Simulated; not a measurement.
Two isomers of C2H6FNSi: A = `N=CC(F)[SiH3]`, B = `C=N[SiH](C)F`.

Calculated with an electronic-structure code (gas phase, PBE0-D4/def2-TZVP geometries, no zero-point term in ΔE). CCSD(T)/CBS is the MP2 limit (def2-TZVPP, def2-QZVPP) plus CCSD(T) − MP2 in def2-TZVPP, frozen cores. Functionals use def2-TZVPP. B3LYP here is the variant with VWN-RPA as its local correlation; programs differ in this. One conformer a species, not always the lowest.

(1) Which is lower in electronic energy at CCSD(T)/CBS, and by how much? (Estimate.)

(2) Give E(B) − E(A) in kcal/mol with B3LYP-D4, B2PLYP, BLYP-D4, MP2/def2-TZVPP, PBE0-D4, PBE-D4, CCSD(T)/def2-SVP. (An estimate is asked.)

(3) Does the order hold for the free energy at 298.15 K (harmonic terms from PBE0-D4)? (Estimate.)

Largest T1 diagnostic: 0.013.

Answers

(1) The calculation gave: B, by 78.6 kcal/mol.

(2) Computed: B3LYP-D4 -76.4, B2PLYP -78.3, BLYP-D4 -74.2, MP2/def2-TZVPP -80.8, PBE0-D4 -74.5, PBE-D4 -71.8, CCSD(T)/def2-SVP -69.0. None reverses the order clearly.

(3) Computed: Yes: G(B) − G(A) = -76.5 kcal/mol, for one conformer each.

From PBE to PBE0 (25 % exact exchange), in def2-TZVPP and without D4, E(B) − E(A) moves by −2.7 kcal/mol. At CCSD(T), def2-SVP lies +9.6 kcal/mol from the extrapolated value and def2-TZVPP +1.5 kcal/mol.

Wall-clock times of runs on species here (11 atoms): BLYP-D4/def2-TZVPP single point (2 runs), 1.8 s each; B3LYP-D4/def2-TZVPP single point (2 runs), 3.6 to 3.8 s each; MP2/def2-QZVPP single point (2 runs), 19 to 21 s each; PBE0-D4/def2-TZVP vibrational analysis (2 runs), 2.3 to 2.4 min each. They ran on 4 threads of Arm Neoverse V2. The hosts were shared, and the program was a development build.
